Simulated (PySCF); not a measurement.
Species: C₆H₅NOS.
Cartesian coordinates in Å at the GFN2-xTB level; atoms count from 1:
```xyz
14
C6H5NOS angstrom
O      2.4427   -1.5089   -0.3964
C      1.5066   -0.5504   -0.1503
C      1.7701    0.7600    0.1730
N      0.5879    1.4385    0.3518
C     -0.4412    0.5781    0.1458
C     -1.8537    0.5910    0.1599
C     -2.3519   -0.6344   -0.1417
S     -1.1431   -1.8413   -0.4517
C      0.1025   -0.6706   -0.1692
H      1.9918   -2.3368   -0.5952
H      2.7188    1.2420    0.2851
H      0.5137    2.4109    0.5941
H     -2.4639    1.4484    0.3786
H     -3.3809   -0.9270   -0.2060
```

Vertical excitations from PySCF (density fitting, frozen core in the response, grid level 2 and gas phase unless stated; continuum runs use non-equilibrium linear response for the excitations) on a GFN2-xTB geometry. Reference run:

```json
{"settings": "PBE0/def2-SVPD, full TDDFT, 6 singlets", "S1, eV (f)": "4.59 (0.001)", "S2, eV (f)": "4.69 (0.189)", "S3, eV (f)": "4.99 (0.000)", "S4, eV (f)": "5.26 (0.001)", "S5, eV (f)": "5.26 (0.104)", "S6, eV (f)": "5.39 (0.001)", "T1, eV (Tamm–Dancoff)": "3.25", "mean α (au)": "96.8"}
```

**Question.** What do these settings give: (1) LDA/def2-SVPD, start guess huckel, full TDDFT, 25 singlets; (2) OPBE/6-31G*, energy threshold 1e-08 Eh, full TDDFT, 12 singlets?

**Answer.** 
```tsv
settings	S1, eV (f)	S2, eV (f)	S3, eV (f)	S4, eV (f)	S5, eV (f)	S6, eV (f)	T1, eV (Tamm–Dancoff)	mean α (au)
LDA/def2-SVPD, start guess huckel, full TDDFT, 25 singlets	3.96 (0.001)	4.10 (0.099)	4.44 (0.000)	4.70 (0.000)	4.91 (0.000)	4.98 (0.111)	–	100.5
OPBE/6-31G*, energy threshold 1e-08 Eh, full TDDFT, 12 singlets	4.24 (0.106)	4.31 (0.000)	5.13 (0.000)	5.15 (0.000)	5.19 (0.125)	5.93 (0.000)	3.18	80.9
```

(1) S1 moves by -0.63 eV (LDA has no exact exchange, PBE0 25 % exact exchange). (2) S1 moves by -0.35 eV; functional and basis change together, so the shift can't be laid on one. States are counted by energy in each run and needn't keep their character from row to row.

All basis functions are spherical, in the Pople sets too.

**Question.** Which orbital pairs make up S1 in each run, and how does it sit against the orbital gap?

**Answer.** 
```json
{"settings": "PBE0/def2-SVPD, full TDDFT, 6 singlets", "S1 configurations (weight)": "H→L+1 0.98", "S1 (eV)": "4.59", "orbital gap (eV)": "5.29", "S1 − gap (eV)": "-0.70"}
{"settings": "LDA/def2-SVPD, start guess huckel, full TDDFT, 25 singlets", "S1 configurations (weight)": "H→L+1 1.00", "S1 (eV)": "3.96", "orbital gap (eV)": "3.49", "S1 − gap (eV)": "+0.47"}
{"settings": "OPBE/6-31G*, energy threshold 1e-08 Eh, full TDDFT, 12 singlets", "S1 configurations (weight)": "H→L 0.85", "S1 (eV)": "4.24", "orbital gap (eV)": "3.58", "S1 − gap (eV)": "+0.66"}
```

One conformer stands for the species.

Wall time of the runs with 14 atoms in the input: TDDFT OPBE/6-31G*, 32 s; TDDFT LDA/def2-SVPD, 51 s; TDDFT PBE0/def2-SVPD, 66 s. They ran on one thread of Arm Neoverse V1. The times give a sense of scale, and aren't a controlled comparison. The hosts were shared, so the times are rough.
